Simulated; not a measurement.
A nudged elastic band was laid between two geometries of BCl2H + CH4 (9 atoms, charge 0, multiplicity 1).

The calculation used RKS PBE-D4/def2-SVP.

```json
{"movable images": "7", "climbing image": "yes", "spring": "5.0 eV/Å²", "optimiser": "quadratic models (default)", "start path": "through a guess of the saddle point", "force threshold": "0.03 eV/Å", "iteration limit": "60", "end points": "relaxed"}
```

Initial state:

```xyz
9
Properties=species:S:1:pos:R:3
B -1.922 -0.034 -0.294
H -2.125 -0.610 0.749
Cl -1.551 -0.952 -1.736
Cl -2.024 1.713 -0.357
H 0.739 -0.369 1.025
C 1.525 -0.023 0.326
H 2.395 0.336 0.909
H 1.833 -0.863 -0.326
H 1.131 0.803 -0.296
```

Final state:

```xyz
9
Properties=species:S:1:pos:R:3
B -0.480 0.485 -0.678
H -1.213 -1.554 1.492
Cl -1.373 -0.772 -1.543
Cl -1.352 1.965 -0.269
H -0.900 -1.327 2.156
C 1.033 0.315 -0.332
H 1.314 0.843 0.601
H 1.347 -0.744 -0.277
H 1.624 0.789 -1.149
```

Problem. What changes between the two ends?

Solution. Bonds broken: B1–H2, H5–C6. Bonds formed: B1–C6, H2–H5. BCl2H + CH4 becomes CH3BCl2 + H2.

Problem. Give the energies along the band, and the barrier.

Solution. It converged. The highest image is number 4 of 0 to 8, 1.35 eV above the first end and 1.24 eV above the last; the last end lies 0.11 eV above the first. A vibrational analysis at the climbing image gives one clearly imaginary mode, 1011i cm⁻¹: a first-order saddle point. The orbitals stay closed-shell, which can raise the energy where a bond breaks towards radicals; this wasn't checked here.

| image | path coordinate (Å) | energy (eV) | B1–H2 (Å) | H5–C6 (Å) | B1–C6 (Å) |
| --- | --- | --- | --- | --- | --- |
| 0 | 0.00 | 0.00 | 1.21 | 1.11 | 3.50 |
| 1 | 0.81 | 0.01 | 1.21 | 1.11 | 3.52 |
| 2 | 1.62 | 0.06 | 1.21 | 1.11 | 3.05 |
| 3 | 2.43 | 0.41 | 1.21 | 1.13 | 2.43 |
| 4 | 3.24 | 1.35 | 1.32 | 1.45 | 1.76 |
| 5 | 3.90 | 0.66 | 1.79 | 2.02 | 1.58 |
| 6 | 4.56 | 0.25 | 2.38 | 2.50 | 1.56 |
| 7 | 5.22 | 0.13 | 2.85 | 3.03 | 1.56 |
| 8 | 5.89 | 0.11 | 3.07 | 3.55 | 1.56 |

Problem. What is the geometry of the highest image?

Solution. 
```xyz
9
Properties=species:S:1:pos:R:3
B -0.802 0.025 -0.152
H -1.249 -0.689 0.859
Cl -1.203 -0.906 -1.653
Cl -1.451 1.699 0.077
H -0.153 -0.545 0.799
C 0.941 0.052 0.056
H 1.325 0.607 0.935
H 1.470 -0.912 -0.074
H 1.123 0.669 -0.846
```

Problem. What are the harmonic wavenumbers there?

Solution. 1011i, 165, 234, 236, 352, 640, 683, 811, 840, 856, 896, 1093, 1178, 1239, 1382, 1399, 2148, 2342, 2981, 3090, 3100 cm⁻¹.

Run time: 5.9 min on 2 threads of Arm Neoverse V1, on a shared host, peak memory 0.13 GiB.
